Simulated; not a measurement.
The numbers below are computed, except where a source is named.
Problem. Rf4+, configuration [Rn] 5f14. Level of theory: Dirac Kohn-Sham, PBE, spin-unpolarised, spherical densities, point nucleus (a radial shooting solver on a logarithmic mesh with Libxc functionals). Some entries of the table are withheld. Estimate them.

orbital  occ.  eigenvalue (eV)  <r> (bohr)
1s1/2       2              (1)     0.01119
2s1/2       2        -30992.76     0.04609
2p1/2       2        -29969.28     0.03659
2p3/2       4        -22758.72     0.04864
3s1/2       2        -8143.893      0.1211
3p1/2       2        -7685.147      0.1129
3p3/2       4        -5970.783      0.1344
3d3/2       4        -5293.892      0.1151
3d5/2       6        -4976.520      0.1211
4s1/2       2        -2246.945         (2)
4p1/2       2        -2034.366         (3)
4p3/2       4        -1560.827         (4)
4d3/2       4        -1239.307      0.2904
4d5/2       6        -1157.661      0.3016
4f5/2       6        -734.1066      0.2826
4f7/2       8        -710.9095      0.2880
5s1/2       2        -561.4379      0.5250
5p1/2       2        -472.1405      0.5390
5p3/2       4        -345.3147      0.6224
5d3/2       4        -218.1875      0.6733
5d5/2       6        -199.7378      0.7009
6s1/2       2        -115.7226         (5)
6p1/2       2         -87.9241       1.247
6p3/2       4         -66.6928       1.492
5f5/2       6         -57.4007         (6)
5f7/2       8         -54.3898         (7)
6d3/2       0         -36.8932       1.983
7s1/2       0         -36.0661       2.583
6d5/2       0         -35.2262       2.072
7p1/2       0         -29.1316       2.917
7p3/2       0         -25.1220       3.315

Solution. 
(1) 1s1/2 eigenvalue (eV): -157824.1
(2) 4s1/2 <r> (bohr): 0.2607
(3) 4p1/2 <r> (bohr): 0.2574
(4) 4p3/2 <r> (bohr): 0.2977
(5) 6s1/2 <r> (bohr): 1.137
(6) 5f5/2 <r> (bohr): 0.9196
(7) 5f7/2 <r> (bohr): 0.9465

Cost: the calculation behind this took 0.33 s (wall time) on one thread of Arm Neoverse N1. The host was shared with other jobs.
